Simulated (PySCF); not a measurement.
# Structure and largest two-photon cross section among the few lowest singlets (linear parallel light, single beam, Lorentzian half width 0.1 eV, states within 0.08 eV summed)

The calculation used PySCF 2.14.0, TDDFT CAM-B3LYP/aug-cc-pVDZ excited states, vertical, gas phase. Geometry: PBE0-D3(BJ)/def2-SVP.

Each molecule in one low-energy conformer.

(1) How does the largest two-photon cross section among the few lowest singlets (linear parallel light, single beam, Lorentzian half width 0.1 eV, states within 0.08 eV summed) change along this series?
- COc1ccc(F)cc1 (H on C replaced by F)
- COc1ccc(CN)cc1 (H on C replaced by CH2NH2)
- COc1ccc(Cl)cc1 (H on C replaced by Cl)
- C#Cc1ccc(OC)cc1 (H on C replaced by ethynyl)
- COc1ccc(C(=O)O)cc1 (H on C replaced by COOH)
- COc1ccc(S)cc1 (H on C replaced by SH)

## Answers

(1) 
| molecule | S1 (eV) | f(S1) | largest σ (GM) | at photon λ (nm) |
| --- | --- | --- | --- | --- |
| COc1ccc(F)cc1 | 4.94 | 0.055 | 0.5 | 440 |
| COc1ccc(CN)cc1 | 4.99 | 0.032 | 2.0 | 439 |
| COc1ccc(Cl)cc1 | 4.91 | 0.034 | 1.1 | 402 |
| C#Cc1ccc(OC)cc1 | 4.89 | 0.039 | 3.5 | 418 |
| COc1ccc(C(=O)O)cc1 | 5.07 | 0.009 | 5.5 | 478 |
| COc1ccc(S)cc1 | 4.61 | 0.035 | 2.2 | 457 |

The largest two-photon cross section among the few lowest singlets (linear parallel light, single beam, Lorentzian half width 0.1 eV, states within 0.08 eV summed) is lowest for COc1ccc(F)cc1 and highest for COc1ccc(C(=O)O)cc1.

Timing: 6 timed runs behind this (inputs of 16 to 21 atoms) needed 73 s to 2.8 min of wall time each (median 1.9 min), on one thread of Arm Neoverse V1 or Arm Neoverse V2. The hosts were shared with other jobs, which can slow a run.
